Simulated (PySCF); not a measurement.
# Correlation energy of Bi (bismuth, neutral)

[Xe] 4f14 5d10 6s2 6p2 6d1, one real determinant (an excited configuration). All numbers are calculated (PySCF 2.14, the spin-free X2C one-electron Hamiltonian (Gaussian nucleus), in x2c-TZVPPall with one added diffuse shell each of s, p, d, f type (12s8p7d4f, 99 functions)). Frozen: [Kr] 4d10 4f14; 23 electrons correlated.

| level | correlation energy (mhartree) |
| --- | --- |
| CCSD | -462.79 |
| (T) | -10.31 |
| CCSD(T) | -473.10 |

Diagnostics: T1 = 0.011, D1 = 0.0586, largest double amplitude 0.095.

The real determinant used has ⟨L²⟩ near 8 against 12 for a pure F term, so it mixes terms. Spin-orbit coupling is strong in this species (close to jj coupling), so the high-spin LS determinant is a model state, not a physical level. The outer electron is Rydberg-like, and this basis confines it to a smaller radius and binds it less than a complete one would.

Cost of the coupled-cluster step: of the order of 2.5 core-minutes, for 23 correlated electrons.

Iterations:

```
CC2 = 0
CCSD nocc = (np.int64(13), np.int64(10)), nmo = (69, 69)
frozen orbitals [[0, 1, 2, 3, 4, 5, 6, 7, 8, 9, 10, 11, 12, 13, 14, 15, 16, 17, 18, 19, 20, 21, 22, 24, 25, 26, 27, 28, 29, 30], [0, 1, 2, 3, 4, 5, 6, 7, 8, 9, 10, 11, 12, 13, 14, 15, 16, 17, 18, 19, 20, 21, 22, 24, 25, 26, 27, 28, 29, 30]]
max_cycle = 100
direct = 0
conv_tol = 1e-08
conv_tol_normt = 1e-06
diis_space = 8
diis_start_cycle = 0
Init t2, MP2 energy = -0.494322386587412
Init E_corr(UCCSD) = -0.494322386707655
cycle = 1  E_corr(UCCSD) = -0.44977729024822  dE = 0.0445450965  norm(t1,t2) = 0.0709351
cycle = 2  E_corr(UCCSD) = -0.462876168531861  dE = -0.0130988783  norm(t1,t2) = 0.0266487
cycle = 3  E_corr(UCCSD) = -0.46229282676715  dE = 0.000583341765  norm(t1,t2) = 0.0261346
cycle = 4  E_corr(UCCSD) = -0.460994080875765  dE = 0.00129874589  norm(t1,t2) = 0.0320447
cycle = 5  E_corr(UCCSD) = -0.462785167579905  dE = -0.0017910867  norm(t1,t2) = 0.0151177
cycle = 6  E_corr(UCCSD) = -0.462843535077264  dE = -5.83674974e-05  norm(t1,t2) = 0.00531714
cycle = 7  E_corr(UCCSD) = -0.462675948193541  dE = 0.000167586884  norm(t1,t2) = 0.00227818
cycle = 8  E_corr(UCCSD) = -0.46280264630592  dE = -0.000126698112  norm(t1,t2) = 0.00130977
cycle = 9  E_corr(UCCSD) = -0.462804658326862  dE = -2.01202094e-06  norm(t1,t2) = 0.000811801
cycle = 10  E_corr(UCCSD) = -0.462774390102342  dE = 3.02682245e-05  norm(t1,t2) = 0.000449326
cycle = 11  E_corr(UCCSD) = -0.462794708906932  dE = -2.03188046e-05  norm(t1,t2) = 0.000161984
cycle = 12  E_corr(UCCSD) = -0.462788851563954  dE = 5.85734298e-06  norm(t1,t2) = 4.51706e-05
cycle = 13  E_corr(UCCSD) = -0.462788760495051  dE = 9.10689034e-08  norm(t1,t2) = 2.65595e-05
cycle = 14  E_corr(UCCSD) = -0.462789224139299  dE = -4.63644248e-07  norm(t1,t2) = 8.71097e-06
cycle = 15  E_corr(UCCSD) = -0.462788803292157  dE = 4.20847142e-07  norm(t1,t2) = 2.65121e-06
cycle = 16  E_corr(UCCSD) = -0.462788965689512  dE = -1.62397355e-07  norm(t1,t2) = 8.29719e-07
cycle = 17  E_corr(UCCSD) = -0.4627889650394  dE = 6.5011263e-10  norm(t1,t2) = 2.8882e-07
UCCSD converged
E(UCCSD) = -21529.39039186434  E_corr = -0.4627889650393996
UCCSD(T) correction = -0.0103059651987953
```

The reference is one real determinant that mixes LS terms of this configuration.

This basis was not built for core-valence correlation, so the inner-shell part is incomplete.

Spin-orbit coupling is strong in this species, so the high-spin LS determinant is a model state.
